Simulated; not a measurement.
One composition, many first guesses: C3H9OSi, drawn as [CH2][Si](C)(C)O. Multiplicity 2 throughout.

Start A:

```xyz
14

C      0.5004     1.7700    -0.7830
Si    -0.0606     0.3075     0.1991
C     -1.5441    -0.5237    -0.6841
C      1.3110    -0.9924     0.4328
O     -0.4626     0.7241     1.7320
H      0.4495     2.7802    -0.4198
H      0.9045     1.6780    -1.7761
H     -2.3728     0.1666    -0.8132
H     -1.9068    -1.3719    -0.1114
H     -1.2611    -0.8833    -1.6667
H      1.9829    -1.0030    -0.4190
H      0.8922    -1.9872     0.5388
H      1.8963    -0.7785     1.3206
H     -0.3287     0.1141     2.4503
```
Charge 0, spin multiplicity 2.

Calculation: PBE0/def2-TZVP, unrestricted as run.

|  | start | first stationary point | final structure | point group; torsions C3-Si2-C4-H11, C3-Si2-O5-H14 (°) | ΔE (kcal/mol) |
|---|---|---|---|---|---|
| A | torsions set: C3-Si2-C4-H11 = 90 deg, C3-Si2-O5-H14 = 90 deg | minimum | same bonds | Cs; 62, 61 | 0.6 |
| B | torsions set: C3-Si2-C4-H11 = 180 deg, C3-Si2-O5-H14 = 60 deg | minimum | same bonds | Cs; -178, 59 | 0.6 |
| C | reference geometry (rough xTB geometry) | minimum | same bonds | C1; -62, -68 | 0.0 |
| D | flat 2D drawing taken as the geometry | minimum | same bonds | C1; -179, 68 | 0.0 |
| E | torsions set: C3-Si2-C4-H11 = 60 deg, C3-Si2-O5-H14 = 0 deg | minimum | same bonds | C1; 58, -68 | 0.0 |
| F | torsions set: C3-Si2-C4-H11 = 90 deg, C3-Si2-O5-H14 = 0 deg | minimum | same bonds | C1; 58, -68 | 0.0 |
| G | torsions set: C3-Si2-C4-H11 = 180 deg, C3-Si2-O5-H14 = 120 deg | minimum | same bonds | C1; -178, -172 | 0.0 |

ΔE is the electronic energy of the final structure above the lowest one found. Bonds are judged by distance (1.2 times the sum of covalent radii, 1.32 for bridging hydrogen, 1.5 where pieces are held stiffly; atoms across a flat four-ring of two O, N, S or halogen bridges, and doubly bridged s-block atoms, are not joined). A few starts can't show that the lowest structure is among them.
D: The run left the plane of its flat start without a push: numerical noise or an electronic solution of lower symmetry broke it.
